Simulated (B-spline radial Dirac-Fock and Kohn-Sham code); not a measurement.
## Subshell photoionisation cross sections of Cf against photon energy

System: the Cf atom, configuration 1s2 2s2 2p6 3s2 3p6 3d10 4s2 4p6 4d10 4f14 5s2 5p6 5d10 5f8 6s2 6p6 6d2 7s2 (not the ground configuration).

The computed values come from a radial B-spline solver: independent-particle photoionisation in a Dirac-Hartree-Slater potential with a Latter tail, all multipoles, thresholds from Dirac-Fock ΔSCF. Values are in kb; a dash marks an energy below the computed threshold.

| hν (eV) | 3p1/2 | 4f5/2 | 5s | 5f5/2 | 6s |
| --- | --- | --- | --- | --- | --- |
| 80 | – | – | – | 7260 | 260 |
| 82.2 | – | – | – | 7230 | 234 |
| 100 | – | – | – | 5820 | 128 |
| 200 | – | – | – | 143 | 37.5 |
| 400 | – | – | – | 112 | 16.2 |
| 591 | – | 83.1 | 33.6 | 111 | 9.74 |
| 824 | – | 1400 | 23.6 | 75.0 | 6.22 |
| 1190 | – | 707 | 15.3 | 38.3 | 3.68 |
| 3750 | – | 26.2 | 2.74 | 1.78 | 0.606 |
| 8047.8 | 11.3 | 1.70 | 0.761 | 0.128 | 0.164 |
| 15000 | 4.12 | 0.143 | 0.244 | 0.0114 | 0.0523 |
| 20400 | 2.24 | 0.0396 | 0.135 | 0.00319 | 0.0288 |
| 30000 | 0.965 | 0.00751 | 0.0619 | 0.000618 | 0.0132 |
| 80000 | 0.0860 | 9.59e-05 | 0.00739 | 8.09e-06 | 0.00157 |
| 111000 | 0.0362 | 2.24e-05 | 0.00347 | 1.90e-06 | 0.000740 |
| 150000 | 0.0162 | 6.03e-06 | 0.00171 | 5.14e-07 | 0.000364 |

At 150000 eV the multipoles beyond E1 give 36.5 % of 3p1/2, 81.2 % of 4f5/2, 17.9 % of 5s, 81.2 % of 5f5/2, 17.9 % of 6s.
